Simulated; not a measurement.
A set of 12 reactions (group exchange), with CCSD(T)/CBS values in kJ/mol:

```json
{"reaction": "`[SeH][SiH]1[NH][AlH]1` + `COC` → `COC[SeH]` + `[NH]1[AlH][SiH2]1`", "ΔE": "113.6"}
{"reaction": "`O=[CH][GeH2][SeH]` + `C[SiH](O)Cl` → `O=CC[SiH](O)Cl` + `[GeH3][SeH]`", "ΔE": "-8.5"}
{"reaction": "`[SiH3]C[CH2][GaH2]` + SiH₄ → `[SiH3][CH2][GaH2]` + `C[SiH3]`", "ΔE": "-64.9"}
{"reaction": "`[CH3][Mg][F]` + `C=CCC` → `C=CCCC` + `[F][MgH]`", "ΔE": "33.3"}
{"reaction": "`C=C[SiH2]CN` + `C#CCC(=O)O` → `C#C[SiH2]CN` + `C=CCC(=O)O`", "ΔE": "-46.8"}
{"reaction": "`N[SiH2][GaH2]` + `C[SiH](N)Cl` → `N[SiH2]C[SiH](N)Cl` + `[GaH3]`", "ΔE": "-8.3"}
{"reaction": "`[AlH2][N]1[CH2][AlH]1` + `[CH3][InH2]` → `[AlH2][CH2][InH2]` + `[CH2]1[NH][AlH]1`", "ΔE": "82.6"}
{"reaction": "`[SiH3]CSCS` + `C1=CN1` → `[SiH3]C1=CN1` + `CSCS`", "ΔE": "-43.6"}
{"reaction": "`C=CCS[SiH3]` + `Cl[SiH2]S[SiH2]Cl` → `C=C[SiH](Cl)S[SiH2]Cl` + `CS[SiH3]`", "ΔE": "-38.4"}
{"reaction": "`BS[SiH3]` + `CC1(C)CO1` → `CBS[SiH3]` + `CC1CO1`", "ΔE": "-29.5"}
{"reaction": "`B[SiH2][SbH][CH3]` + `N=CO` → `B[SiH2]C=N` + `[CH3][SbH][OH]`", "ΔE": "83.0"}
{"reaction": "`C[N](C)[InH][Br]` + `C#CO` → `[Br][InH2]` + `CN(C)C#CO`", "ΔE": "81.2"}
```

Calculated with an electronic-structure code (gas phase, PBE0-D4/def2-TZVP geometries, no zero-point term in ΔE). CCSD(T)/CBS adds triple-zeta CCSD(T) − MP2 to the extrapolated MP2 energy (def2 sets, frozen cores). This one scheme is used for every species. DFT in def2-TZVPP. B3LYP here is the variant with VWN-RPA as its local correlation; programs differ in this. Elements past krypton have def2 core potentials. For Br, Ga, Ge, In, Mg, Sb, Se outer-core shells are correlated without core-valence functions, which leaves a few kJ/mol of doubt a bond. Scalar relativity is left out up to krypton. One conformer a species, not always the lowest. Close contacts that the SMILES don't draw, and that count in the energies: H···B 1.38 Å in `B[SiH2][SbH][CH3]`.

(1) Give the mean, mean absolute and largest difference (level minus CCSD(T)/CBS, kJ/mol) for: PBE-D4, B3LYP-D4, ωB97X-V, ωB97M-V, PBE, r2SCAN, PBE0, SCS-MP2/def2-TZVPP, CCSD/def2-TZVPP, HF/def2-QZVPP, MP2/def2-QZVPP, HF/CBS(def2), MP2/CBS(def2), CCSD/CBS(def2). (An estimate is asked.)

The largest T1 diagnostic in the set is 0.015, for `[CH2]1[NH][AlH]1` (customary mark 0.02).

CCSD(T)/CBS is a level of theory with its own doubt, and the functionals carry their triple-zeta basis error, so these figures describe this set and don't rank the functionals.

## Answers

(1) The calculation gave: 
```json
{"level": "PBE-D4", "mean": "1.6", "mean absolute": "9.4", "largest": "42.7"}
{"level": "B3LYP-D4", "mean": "-2.4", "mean absolute": "4.5", "largest": "-24.0"}
{"level": "ωB97X-V", "mean": "-3.5", "mean absolute": "4.5", "largest": "-24.5"}
{"level": "ωB97M-V", "mean": "-2.6", "mean absolute": "4.5", "largest": "-22.0"}
{"level": "PBE", "mean": "1.4", "mean absolute": "10.5", "largest": "37.1"}
{"level": "r2SCAN", "mean": "-0.5", "mean absolute": "6.6", "largest": "26.6"}
{"level": "PBE0", "mean": "-0.2", "mean absolute": "9.0", "largest": "-34.0"}
{"level": "SCS-MP2/def2-TZVPP", "mean": "-1.8", "mean absolute": "3.7", "largest": "-10.3"}
{"level": "CCSD/def2-TZVPP", "mean": "-2.3", "mean absolute": "3.4", "largest": "-12.1"}
{"level": "HF/def2-QZVPP", "mean": "-11.2", "mean absolute": "15.7", "largest": "-75.7"}
{"level": "MP2/def2-QZVPP", "mean": "1.1", "mean absolute": "3.6", "largest": "16.3"}
{"level": "HF/CBS(def2)", "mean": "-11.3", "mean absolute": "15.8", "largest": "-76.3"}
{"level": "MP2/CBS(def2)", "mean": "1.7", "mean absolute": "4.0", "largest": "17.5"}
{"level": "CCSD/CBS(def2)", "mean": "-1.4", "mean absolute": "2.3", "largest": "-12.7"}
```

Wall-clock times of runs on species here (3 to 15 atoms): PBE-D4/def2-TZVPP single point (48 runs), 0.45 to 17 s each on 2 to 4 threads, plus one NVIDIA H100 GPU for 3 of the runs; B3LYP-D4/def2-TZVPP single point (48 runs), 0.55 to 16 s each on 2 to 4 threads, plus one NVIDIA H100 GPU for 3 of the runs; B97M-V/def2-TZVPP single point (39 runs), 1.1 to 46 s each on 2 to 4 threads, plus one NVIDIA H100 GPU for one of the runs; MP2/def2-QZVPP single point (39 runs), 3.1 to 72 s each on 2 to 4 threads, plus one NVIDIA H100 GPU for 5 of the runs; PBE0-D4/def2-TZVP relaxation (48 runs), 2 s to 3.8 min each on 2 to 4 threads, plus one NVIDIA H100 GPU for 6 of the runs; PBE0-D4/def2-TZVP vibrational analysis (38 runs), 5.5 s to 6.5 min each on 2 to 4 threads, plus one NVIDIA H100 GPU for 2 of the runs. They ran on various AMD EPYC, Arm Neoverse and Intel Xeon processors (where recorded). Some hosts and some GPUs were shared, and the program was a development build.
